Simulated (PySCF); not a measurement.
Isomers of C5H9ClSi2. Method used: PBE0-D3(BJ)/def2-SVP geometry optimisation, gas phase in PySCF 2.14.0. One conformer each; no zero-point energy, no entropy. No frequencies were run at this level. Point groups hold within 0.08 Å.

Problem. Rank from lowest to highest electronic energy at this level (kcal/mol).
A. `[SiH3:1][CH2:2][Si:3]1([Cl:4])[CH:5]=[CH:6][CH:7]=[CH:8]1` with Si1–C2–Si3–Cl4 -65°
B. `[CH:1]#[C:2][C@@H:3]1[SiH2:4][CH2:5][Si@@H:6]1[CH2:7][Cl:8]` with C5–Si6–C7–Cl8 65°, C2–C3–Si4–C5 -138°, C3–Si4–C5–Si6 16°, Si4–C5–Si6–C7 94°, C2–C3–Si6–C5 139°
C. `[CH3:1][C:2]#[C:3][SiH2:4]/[C:5]([Cl:6])=[CH:7]/[SiH3:8]` with C3–Si4–C5–Cl6 -179°
D. `[CH:1]#[C:2][Si@:3]1([Cl:4])[CH2:5][CH2:6][CH2:7][SiH2:8]1` with C2–Si3–C5–C6 -91°, Si3–C5–C6–C7 -53°, C5–C6–C7–Si8 53°, C6–C7–Si8–Si3 -26°

Solution. A (0.0), D (17.1), B (58.7), C (71.7).

As drawn, the highest has a C≡C bond, which the lowest lacks.

```
                      SMILES       E (Eh)  E rel (kcal/mol)  dipole (D)  point group       A, B, C (MHz)
     [SiH3]C[Si]1(Cl)C=CC=C1  -1234.08309               0.0        2.25           C1  1657, 871.7, 705.7
     C#C[Si@]1(Cl)CCC[SiH2]1  -1234.05584              17.1        2.25           C1  1408, 920.6, 783.9
C#C[C@@H]1[SiH2]C[Si@@H]1CCl  -1233.98958              58.7        1.08           C1  1647, 815.9, 623.6
   CC#C[SiH2]/C(Cl)=C/[SiH3]  -1233.96888              71.7        3.13            –  1631, 573.0, 429.5
```

Problem. How do the relative energies change in single points at B97-2/pcSseg-1 (no added dispersion term) on the same geometries?

Solution. 
```tsv
SMILES	PBE0-D3(BJ)/def2-SVP (kcal/mol)	B97-2/pcSseg-1 (kcal/mol)	shift
[SiH3]C[Si]1(Cl)C=CC=C1	0.0	0.0	0.0
C#C[Si@]1(Cl)CCC[SiH2]1	17.1	15.3	-1.8
C#C[C@@H]1[SiH2]C[Si@@H]1CCl	58.7	56.5	-2.2
CC#C[SiH2]/C(Cl)=C/[SiH3]	71.7	64.3	-7.4
```

Each column counts from its own lowest isomer. The order is unchanged; the largest shift is 7.4 kcal/mol.

Wall time of the runs with 17 atoms in the input: B97-2/pcSseg-1 NMR shielding (4 runs), 28 to 33 s each; PBE0-D3(BJ)/def2-SVP geometry optimisation (4 runs), 82 s to 3.7 min each. They ran on one thread of Arm Neoverse V2. This isn't a like-for-like benchmark. The hosts were shared, so the times are rough.
